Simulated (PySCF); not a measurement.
# Vertical excitation energies

C5H12Si.
Numbering: `[CH3:1][C:2]([CH3:3])=[CH:4][CH2:5][SiH3:6]` (hydrogens: H7, H8, H9 on C1; H10, H11, H12 on C3; H13 on C4; H14, H15 on C5; H16, H17, H18 on Si6)

The calculation used TDDFT wB97X-D/def2-SVPD, vertical, gas phase, core orbitals frozen in the response in PySCF. Geometry: PBE0-D3(BJ)/def2-SVP, one conformer, isolated molecule. Torsions of this conformer, `[CH3:1][C:2]([CH3:3])=[CH:4][CH2:5][SiH3:6]`: C2–C4–C5–Si6 -95°.

| state | E (eV) | E (kJ/mol) | λ (nm) | f | \|μ\| (D) | main configurations (H = HOMO, L = LUMO) |
| --- | --- | --- | --- | --- | --- | --- |
| S1 | 6.34 | 611 | 195.6 | 0.077 | 1.79 | H→L (67%), H→L+1 (20%) |
| S2 | 6.50 | 627 | 190.8 | 0.391 | 3.98 | H→L+1 (71%), H→L (21%) |
| S3 | 7.09 | 684 | 174.9 | 0.020 | 0.87 | H→L+2 (67%), H→L+4 (12%) |
| S4 | 7.37 | 711 | 168.2 | 0.011 | 0.62 | H→L+3 (53%), H→L+6 (26%) |
| S5 | 7.41 | 715 | 167.3 | 0.0063 | 0.47 | H→L+4 (44%), H→L+3 (22%), H→L+5 (16%) |
| S6 | 7.69 | 742 | 161.3 | 0.0010 | 0.18 | H→L+5 (66%), H→L+4 (22%) |
| S7 | 7.91 | 763 | 156.8 | 0.034 | 1.06 | H→L+7 (40%), H→L+6 (31%) |
| S8 | 8.13 | 784 | 152.5 | 0.087 | 1.68 | H→L+7 (47%), H→L+6 (25%) |
| S9 | 8.27 | 798 | 149.9 | 0.0042 | 0.36 | H-1→L (34%), H-1→L+1 (19%), H-3→L (9%) |
| S10 | 8.47 | 818 | 146.3 | 0.021 | 0.80 | H→L+8 (80%) |

Triplets (Tamm–Dancoff): T1 4.11 eV, H→L (45%), H→L+1 (30%), H→L+3 (8%); T2 6.32 eV, H→L+1 (59%), H→L (30%); T3 7.02 eV, H→L+2 (64%), H→L+3 (13%), H→L+4 (10%); T4 7.25 eV, H→L+3 (56%), H→L+6 (18%), H→L (8%).

The lowest singlet comes at 196 nm (611 kJ/mol) in the vacuum ultraviolet; it is of moderate strength; its leading configuration is HOMO→LUMO (67%). The strongest level in the table is S2 at 6.50 eV (191 nm, f = 0.391). Löwdin shares by element: HOMO carbon 75% or more (atoms not listed hold the other 25%); LUMO silicon 28%, carbon 24% or more, hydrogen 7% or more (atoms not listed hold the other 41%). Weighted by f, the mean energy of these states is 6.89 eV. Of the 10 states listed, 7 reach f = 0.01 and none stays under 0.0005. Orbital energies (eV): HOMO-3 -11.38, HOMO-2 -11.20, HOMO-1 -11.11, HOMO -8.26, LUMO 1.94, LUMO+1 2.19, LUMO+2 2.71. From S10 up the states lie above the vertical ionisation energy of 8.35 eV (ΔSCF), that is within the continuum, which a finite basis only mimics. Only the lowest 10 singlets were computed, as vertical energies without vibronic structure.

The TDDFT wB97X-D/def2-SVPD run behind this (18 atoms in its input) took 75 s of wall time on one thread (processor not recorded).
